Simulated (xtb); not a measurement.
The xtb input:
```
$ xtb coord --gfn 2 --chrg 1 --uhf 1 --json

# file coord
$coord
     -0.0287536381      -0.0044897247       1.4736754039  si
      2.0272327075      -3.0953298371      -0.2647259313  br
     -2.0157312485       3.0971257194      -0.3247442378  br
$end
```

**Question.** What does this run give for the total energy, partial charges in atom order?

**Answer.** 
The total energy is -9.4316 Eh and the partial charges in atom order is Si1 0.62, Br2 0.19, Br3 0.19.
